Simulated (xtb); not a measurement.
Cl$_{2}$F$_{4}$Ga$_{2}$, singlet, at a GFN2-xTB geometry (such geometries of metal compounds can be far from the true shape). Base run: GFN2-xTB (xtb 6.7.1).

Input for xtb:
```
$ xtb mol.xyz --gfn 2 --json

# file mol.xyz
8

Ga     1.48853593    -0.00140692    -0.00941002
Ga    -1.48853593     0.00140692     0.00941002
Cl     0.00163966     1.67292292     0.00924832
F      2.46114585    -0.02111287     1.43230365
F      2.44287632     0.01647775    -1.46330522
Cl    -0.00163966    -1.67292292    -0.00924832
F     -2.44285519     0.00508666     1.46342443
F     -2.46116699    -0.00045154    -1.43242286
```

The base run was repeated with changes; each row names its change, and settings that it needs were set with it.

```csv
change,ΔE vs base (kJ/mol),HOMO-LUMO gap (eV),G_solv (kcal/mol),SCF cycles
base,0.00,6.07,-,12
acc = 0.0001,0.00,6.07,-,17
alpb = cs2,-31.5,6.03,-7.67,13
etemp = 3000,0.00,6.07,-,12
gbsa = thf,-25.18,5.98,-6.49,13
gbsa = toluene,-26.6,5.99,-6.72,13
```

ALPB and GBSA are two models with their own fitted parameters for each solvent, which aren't always the measured dielectric constant.
